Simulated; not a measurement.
A nudged elastic band was laid between two geometries of CH5BN2 (9 atoms, charge 0, multiplicity 1).

These are results of RKS B3LYP/def2-SVP, not measurements.

```yaml
movable_images: 7
climbing_image: yes
spring: 5.0 eV/Å²
optimiser: quadratic models (default)
start_path: through a guess of the saddle point
force_threshold: 0.05 eV/Å
iteration_limit: 60
end_points: relaxed
```

First end point:

```xyz
9
Properties=species:S:1:pos:R:3
B -0.912 0.934 -0.251
C 0.280 0.236 -0.177
N 1.555 -0.277 -0.195
N -0.967 -0.502 0.444
H -1.733 1.772 -0.467
H 2.240 0.250 0.343
H 1.925 -0.486 -1.121
H -1.353 -1.320 -0.034
H -1.034 -0.608 1.459
```

Last end point:

```xyz
9
Properties=species:S:1:pos:R:3
B -0.730 1.242 -0.469
C -0.045 0.082 -0.032
N 1.272 -0.271 -0.423
N -0.593 -0.880 0.855
H -1.307 2.209 -0.836
H 1.921 -0.288 0.366
H 1.647 0.289 -1.185
H -0.712 -1.795 0.414
H -1.453 -0.587 1.310
```

Which bonds break or form, and what moves?

Bonds broken: B1–N4. The dihedral N3–C2–N4–H9 goes from 70 to 168°.

What energy profile does the band end with?

The run converged. The highest image is number 6 of 0 to 8, 0.53 eV above the first end and 0.02 eV above the last; the last end lies 0.52 eV above the first. A vibrational analysis at the climbing image gives one clearly imaginary mode, 136i cm⁻¹: a first-order saddle point. The orbitals stay closed-shell, which can raise the energy where a bond breaks towards radicals; this wasn't checked here.

| image | path coordinate (Å) | energy (eV) | B1–N4 (Å) | dihedral N3–C2–N4–H9 (°) |
| --- | --- | --- | --- | --- |
| 0 | 0.00 | 0.00 | 1.60 | 70 |
| 1 | 0.33 | 0.00 | 1.60 | 76 |
| 2 | 0.67 | 0.01 | 1.61 | 79 |
| 3 | 1.00 | 0.04 | 1.63 | 81 |
| 4 | 1.33 | 0.16 | 1.77 | 88 |
| 5 | 1.67 | 0.44 | 2.06 | 108 |
| 6 | 2.00 | 0.53 | 2.31 | 139 |
| 7 | 2.44 | 0.52 | 2.43 | 157 |
| 8 | 2.88 | 0.52 | 2.50 | 168 |

What is the geometry of the highest image?


```xyz
9
Properties=species:S:1:pos:R:3
B -0.796 1.151 -0.490
C 0.091 0.130 -0.114
N 1.397 -0.272 -0.426
N -0.615 -0.807 0.727
H -1.660 1.901 -0.799
H 1.945 -0.489 0.407
H 1.896 0.383 -1.023
H -1.072 -1.584 0.251
H -1.186 -0.413 1.466
```

What are the harmonic wavenumbers there?

136i, 287, 324, 410, 469, 487, 528, 721, 784, 910, 1099, 1126, 1254, 1563, 1584, 1653, 2806, 3482, 3498, 3609, 3651 cm⁻¹.

The run took 4.1 min on 1 thread of Arm Neoverse V2, with other jobs on the host, peak memory 0.15 GiB.
